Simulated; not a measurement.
Species: Fm. Configuration: [Rn] 5f12 7s2.

Method: scalar-relativistic Kohn-Sham, exchange-only PBE, spin-polarised, spherical densities, finite nucleus; open shells are filled with parallel spins first (spin-orbit coupling, left out, can overturn this in heavy ions); Fermi nuclear charge, rms radius 5.89 fm (estimated from 0.836 A^(1/3) + 0.57 fm); computed with a radial shooting solver on a logarithmic mesh with Libxc functionals.

Energy parts (eV):
part                   energy
total              -943864.23
kinetic            1153390.29
electron-nucleus  -2429691.11
Hartree             347238.19
exchange            -14801.61

Orbitals (lengths in bohr, moments of r in powers of bohr; <r^-3> diverges for s and p1/2):
1s down: occ. 1; eigenvalue (eV) -142560.1; <1/r> 143.7
1s up: occ. 1; eigenvalue (eV) -142560.1; <1/r> 143.7
2s up: occ. 1; eigenvalue (eV) -27547.58; <1/r> 33.95
2s down: occ. 1; eigenvalue (eV) -27547.58; <1/r> 33.95
2p up: occ. 3; eigenvalue (eV) -22145.65; <1/r> 26.91; <r^-3> 68330
2p down: occ. 3; eigenvalue (eV) -22145.64; <1/r> 26.91; <r^-3> 68330
3s up: occ. 1; eigenvalue (eV) -7134.243; <1/r> 12.40
3s down: occ. 1; eigenvalue (eV) -7133.955; <1/r> 12.40
3p up: occ. 3; eigenvalue (eV) -5662.753; <1/r> 10.45; <r^-3> 17130
3p down: occ. 3; eigenvalue (eV) -5662.445; <1/r> 10.45; <r^-3> 17130
3d up: occ. 5; eigenvalue (eV) -4545.740; <1/r> 9.593; <r^-3> 1750
3d down: occ. 5; eigenvalue (eV) -4545.497; <1/r> 9.593; <r^-3> 1750
4s up: occ. 1; eigenvalue (eV) -1900.391; <1/r> 5.436
4s down: occ. 1; eigenvalue (eV) -1900.206; <1/r> 5.436
4p up: occ. 3; eigenvalue (eV) -1421.360; <1/r> 4.666; <r^-3> 4707
4p down: occ. 3; eigenvalue (eV) -1421.207; <1/r> 4.666; <r^-3> 4707
4d up: occ. 5; eigenvalue (eV) -995.8331; <1/r> 4.208; <r^-3> 445.5
4d down: occ. 5; eigenvalue (eV) -995.6595; <1/r> 4.208; <r^-3> 445.4
4f up: occ. 7; eigenvalue (eV) -565.4814; <1/r> 3.869; <r^-3> 102.8
4f down: occ. 7; eigenvalue (eV) -565.2027; <1/r> 3.869; <r^-3> 102.8
5s up: occ. 1; eigenvalue (eV) -435.1704; <1/r> 2.516
5s down: occ. 1; eigenvalue (eV) -434.2723; <1/r> 2.518
5p up: occ. 3; eigenvalue (eV) -281.6262; <1/r> 2.135; <r^-3> 1214
5p down: occ. 3; eigenvalue (eV) -280.4804; <1/r> 2.137; <r^-3> 1218
5d up: occ. 5; eigenvalue (eV) -136.0790; <1/r> 1.793; <r^-3> 96.43
5d down: occ. 5; eigenvalue (eV) -134.7527; <1/r> 1.795; <r^-3> 96.71
6s up: occ. 1; eigenvalue (eV) -59.3041; <1/r> 1.062
6s down: occ. 1; eigenvalue (eV) -58.1356; <1/r> 1.058
6p up: occ. 3; eigenvalue (eV) -24.3130; <1/r> 0.8040; <r^-3> 175.8
6p down: occ. 3; eigenvalue (eV) -23.5107; <1/r> 0.7974; <r^-3> 172.0
5f up: occ. 7; eigenvalue (eV) -4.5443; <1/r> 1.210; <r^-3> 11.34
7s up: occ. 1; eigenvalue (eV) -3.4985; <1/r> 0.3185
7s down: occ. 1; eigenvalue (eV) -3.4103; <1/r> 0.3142
5f down: occ. 5; eigenvalue (eV) -3.2906; <1/r> 1.200; <r^-3> 11.19

The highest occupied level is 5f down at -3.291 eV. The spin density at the nucleus is 1.08 e/bohr^3 (1s 0.02, 2s -1.44, 3s -10.70, 4s 9.94, 5s -36.19, 6s 30.98, 7s 8.47). Spin moment in Bohr magnetons: 2. The density falls to 0.001 e/bohr^3 at r = 5.04 bohr. The electron density at the nucleus is 1.368e+07 e/bohr^3 (large components only).

The calculation behind this took 0.36 s (wall time) on one thread of Arm Neoverse V2. The host was shared with other jobs, which can slow a run.
